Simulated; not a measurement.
Family: Si29H36 with surface Si-H replaced by Si-Br. Gas-phase values, no solvent. Each species was relaxed from one start; no search for lower structures was made at this level. All members: neutral, multiplicity 1. Level: PBE0-D3(BJ)/def2-SVP // PBE-D3(BJ)/def2-SVP, beside PBE-D3(BJ)/def2-SVP at the same geometries.  Orbital energies are measured against the vacuum level.

```tsv
species	LUMO, PBE (eV)	LUMO, PBE0-D3(BJ) (eV)
Si29H24(Br)12 nanodot, groups spread as far apart as possible	-3.54	-3.00
Si29H27(Br)9 nanodot, groups spread as far apart as possible	-3.34	-2.79
Si29H30(Br)6 nanodot, groups spread as far apart as possible	-3.08	-2.51
Si29H32(Br)4 nanodot, groups spread as far apart as possible	-2.81	-2.20
Si29H34(Br)2 nanodot, groups spread as far apart as possible	-2.70	withheld
Si29H35(Br)1 nanodot, groups spread as far apart as possible	-2.58	-1.96
Si29H36 nanodot	-2.43	-1.82
```

**Question.** Fit y = a + b·x, y being the LUMO at the first level, to the 6 complete rows by least squares, with x = the PBE value in eV. Give a, b and the rms residual, and predict the withheld value.

**Answer.** Means of the 6 rows: x̄ = -2.9633, ȳ = -2.38 eV. Σ(x − x̄)² = 0.94293 and Σ(x − x̄)(y − ȳ) = 1.0144, so b = 1.076 and a = ȳ − b·x̄ = 0.809 eV. The rms residual is 0.009 eV. At x = -2.7 the line gives -2.10 eV. The run for Si29H34(Br)2 nanodot, groups spread as far apart as possible gave -2.10 eV, so the line is off by 0.00 eV, within twice the rms residual.

Codes: unnamed code.
